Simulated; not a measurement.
Trial structure: MoO, multiplicity 5.

```xyz
2

Mo    -0.0044    -0.0074    -1.0218
O      0.0044     0.0074     1.0218
```
Charge 0, spin multiplicity 5.

Problem. Where does a relaxation with r2SCANh/def2-TZVP with def2 ECPs, unrestricted take it?

Solution. After 6 energy evaluations the energy has fallen by 30.9 kcal/mol and the intended bonds are there. The end point (C∞v): minimum.

Final geometry:
Bonds (Å): Mo1–O2 1.692.

No other multiplicity that converged ends lower. At the end point <S²> = 6.06. Spin–orbit coupling is left out, which matters for heavy atoms. Bonds are judged by distance (1.2 times the sum of covalent radii, 1.32 for bridging hydrogen, 1.5 where pieces are held stiffly; atoms across a flat four-ring of two O, N, S or halogen bridges, and doubly bridged s-block atoms, are not joined).
